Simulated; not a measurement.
```yaml
crystal:
  periodic: [false, false, false]
  atoms:
    - {symbol: C, position_ang: [-0.844610, 0.480330, -0.183177]}
    - {symbol: C, position_ang: [-0.328777, -0.736038, 0.557039]}
    - {symbol: Ge, position_ang: [1.609183, -1.257711, 0.590824]}
    - {symbol: S, position_ang: [2.547521, 0.326952, -0.662099]}
    - {symbol: H, position_ang: [-1.928097, 0.587510, -0.075224]}
    - {symbol: H, position_ang: [-0.393479, 1.403122, 0.192078]}
    - {symbol: H, position_ang: [-0.635315, 0.420332, -1.254850]}
    - {symbol: H, position_ang: [-0.588814, -0.686242, 1.623723]}
    - {symbol: H, position_ang: [-0.822730, -1.651067, 0.200784]}
    - {symbol: H, position_ang: [1.468118, 1.061611, -0.986196]}
basis:
  gaussian: {orbitals: pcseg-2}
magnetization: {spin_polarized: true, initial_magnetization: 6}
hamiltonian: {xc: {name: PBE0}}
correlation: {method: rpa}
accuracy: high
```

```sh
$ dft run in.yaml --threads 4 --pin off --events-out ev --progress --plain --max-ram 10444MiB
```

It prints (some lines left out):

```
Functional definition: PBE0
3977 factors; integrals over basis functions are off by at most 1.0e-8 eV
mean field evaluation 1: about -69482.7861 eV, gradient 5.5e1 eV
mean field evaluation 2: about -69482.8909 eV, gradient 5.5e1 eV
mean field evaluation 4: about -69499.3540 eV, gradient 1.4e1 eV
mean field evaluation 8: about -69500.9943 eV, gradient 4.6e-1 eV
mean field evaluation 16: about -69500.9976 eV, gradient 2.2e-2 eV
mean field evaluation 32: about -69500.9976 eV, gradient 2.4e-6 eV
mean field -69500.99759977 eV, -2554.1145523235 hartree, gradient 7.7e-8 eV, S^2 12.006682; 2 other end points of the search recorded, 0 dependent functions left out
16 core orbitals not correlated: weight in the atoms' cores, before any rotation towards them, 1.000 or more for the frozen orbitals, at most 0.000 for the correlated occupied ones
reference -69434.92718133 eV, -2551.6865092298 hartree; 20, 14 occupied and 185, 191 virtual orbitals, 3977 factors
Total energy: -69462.75918399 eV, -2552.7093164622 hartree
```

Problem. Something in this input is off. What?

Solution. The spin is set far too high for this molecule. The calculation finished and met its thresholds. The result belongs to that input, not to the molecule as meant.
